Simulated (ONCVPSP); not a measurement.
**Pseudopotentials across the periodic table**

Generated with ld1.x 7.5 (TM, RRKJ, ultrasoft, PAW), atompaw 4.2 or ONCVPSP 4.0.1. The cutoff is in Ry: for ld1.x and atompaw files where the sum of valence levels is converged to 10 mRy in a Bessel basis, for ONCV files where the hardest occupied wave has 1 mHa per electron of residual kinetic energy. The error is the largest all-electron minus pseudo excitation energy over each file’s own four to seven test configurations (ionisations up to +4, promotions, holes and added fractions of an electron), all of which were solved. The labels leave out finer settings (local radius, basis sizes, second energies), which also bear on the numbers. Spin-polarised tests are not counted. The rows are a selection from randomly drawn settings: files with unsolved tests, undetermined cutoffs or missed reference levels are left out.

A true bound ghost makes a file unfit for plane-wave use even where its test errors are small: the radial tests pick states by their node count and pass the ghost by.

```tsv
element	potential	cutoff (Ry)	largest error (meV)	bound ghosts
O	ONCV, LDA (Perdew-Wang 92), scalar-relativistic, rc 0.88/1.60/1.75 (spd), local s, core correction no, reference 2s2 2p3, qcut 8/10.9/6.3, projectors 0/3/1	75	+675	none
Cl	ONCV, PBEsol, scalar-relativistic, rc 1.10/1.00 (sp), local smoothed, core correction yes, reference 3s2 3p5, qcut 6.4/7, projectors 2/2	478	-13	s, p
Ni	ONCV, LDA (Perdew-Wang 92), scalar-relativistic, rc 0.85/1.20/1.55 (spd), local smoothed, core correction yes, reference 3s2 3p6 3d8, qcut 7.8/13.9/10, projectors 1/2/2	762	+465	none
Cu	ONCV, PBE, scalar-relativistic, rc 0.84/0.75/0.90 (spd), local smoothed, core correction yes, reference 3s2 3p6 3d10, qcut 13.8/11.7/15.6, projectors 2/2/1	208	-7.3	none
Pm	ONCV, LDA (Perdew-Zunger), scalar-relativistic, rc 2.25/2.60/2.90 (spd), local smoothed, core correction no, reference 5s2 5p6 5d1 6s2, qcut 5.1/5.5/4.6, projectors 2/2/3	18	-332	none
Ta	ONCV, PBE, scalar-relativistic, rc 1.65/1.20/2.70/1.05 (spdf), local smoothed, core correction yes, reference 4f14 5s2 5p6 5d3 6s2, qcut 6.7/6.1/5.4/14.9, projectors 2/2/2/2	260	-13	none
Es	ONCV, PBE, scalar-relativistic, rc 2.00/2.30/1.15/1.25 (spdf), local smoothed, core correction yes, reference 5d10 5f11 6s2 6p6 7s2, qcut 6.5/4.6/12.4/15.2, projectors 2/1/2/2	157	+70	s, p
```

(1) Fill in the row for I: ONCV, LDA (Perdew-Zunger), scalar-relativistic, rc 1.70/1.80/1.30 (spd), local smoothed, core correction yes, reference 4d10 5s2 5p3, qcut 3.5/5.5/13.8, projectors 2/2/1.

Results:

(1) cutoff 116 Ry, largest error +12 meV, bound ghosts: none.

Timing: 8 timed runs behind this took 2 to 7.3 s of wall time each (median 3.3 s), on one thread (processor not recorded).
